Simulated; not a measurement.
Reactions of BFH₃NS (`NB(F)S`).

Isolated molecules relaxed with PBE0-D4/def2-TZVP; ΔE leaves out vibrations. CCSD(T)/CBS adds triple-zeta CCSD(T) − MP2 to the extrapolated MP2 energy (def2 sets, frozen cores). Small cases extrapolate CCSD(T) itself. Functionals use def2-TZVPP. For Br, Ge, Se outer-core shells are correlated without core-valence functions, which leaves a few kJ/mol of doubt a bond. Scalar relativity is left out up to krypton. One conformer a species, not always the lowest.

```tsv
reaction	CCSD(T)/CBS(def2) (kJ/mol)
`NB(F)S` + NH₃ → `NB(N)F` + H₂S	-31
`NB(F)S` + H₂ → `FBS` + NH₃	87
`NB(F)S` + `BO[CH2][GeH3]` → `BOB(F)S` + `N[CH2][GeH3]`	-3
`NB(F)S` + `[OH][GeH3]` → `NB(F)[O][GeH3]` + H₂S	?
`NB(F)S` + H₂Se → `NB(F)[SeH]` + H₂S	4
`NB(F)S` + H₂ → `NBF` + H₂S	33
`NB(F)S` + HBr → `NB(S)Br` + H–F	?
```

Question: Fill in the missing values. (An estimate is asked.)

Answer: the program gave: `NB(F)S` + `[OH][GeH3]` → `NB(F)[O][GeH3]` + H₂S: -73.7 kJ/mol; `NB(F)S` + HBr → `NB(S)Br` + H–F: +45.5 kJ/mol.

Largest T1 diagnostic: 0.014, for `FBS`.

Extrapolated directly: `NB(F)S` + H₂ → `FBS` + NH₃; `NB(F)S` + H₂ → `NBF` + H₂S.

Wall times of runs on species here (2 to 11 atoms): PBE0-D4/def2-TZVPP single point (17 runs), 0.05 to 4.2 s each; PBE0-D4/def2-TZVP vibrational analysis (13 runs), 0.15 s to 2 min each. They ran on 2 to 4 threads of various AMD EPYC, Arm Neoverse and Intel Xeon processors (where recorded). Some hosts were shared, and the program was a development build.
